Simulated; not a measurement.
Calculated with an electronic-structure code (gas phase, PBE0-D4/def2-TZVP geometries, no zero-point term in ΔE). CCSD(T)/CBS is the MP2 limit (def2-TZVPP, def2-QZVPP) plus CCSD(T) − MP2 in def2-TZVPP, frozen cores. For Ga outer-core shells are correlated without core-valence functions, which leaves a few kJ/mol of doubt a bond. Scalar relativity is left out up to krypton. One conformer a species, not always the lowest.

`[SiH3][Ga]1[O][SiH2][S]1` + `CB(O)S` → `CB(S)O[SiH3]` + `[O]1[SiH2][S][GaH]1`  (cleavage of the Si–Ga bond)

```
                   species  CCSD(T)/CBS(def2) energy (Eh)
`[SiH3][Ga]1[O][SiH2][S]1`                    -2978.18639
                  `CB(O)S`                     -538.90144
            `CB(S)O[SiH3]`                     -829.21379
     `[O]1[SiH2][S][GaH]1`                    -2687.89394
```

Q: Work out ΔE.

A: ΔE = (-829.21379) + (-2687.89394) − (-2978.18639) − (-538.90144) = -0.01990 Eh = -52.2 kJ/mol.

Largest T1 diagnostic among the species: 0.015.

In def2-TZVPP, CCSD(T) changes the Hartree–Fock value by +22.6 kJ/mol (the triples alone add +2.8 kJ/mol) and MP2 changes it by +17.0 kJ/mol. At CCSD(T), def2-SVP lies +12.1 kJ/mol from the extrapolated value and def2-TZVPP −2.0 kJ/mol. From PBE to PBE0 (25 % exact exchange), in def2-TZVPP and without D4, ΔE moves by −8.0 kJ/mol.

Wall-clock times of runs on species here: PBE0-D4/def2-TZVP vibrational analysis (4 runs), 87 s to 3.1 min each. They ran on 2 to 4 threads of AMD EPYC 7R13 or Arm Neoverse V1 (where recorded), plus one NVIDIA H100 GPU for one of the runs. Some shared hosts and GPUs; development build.
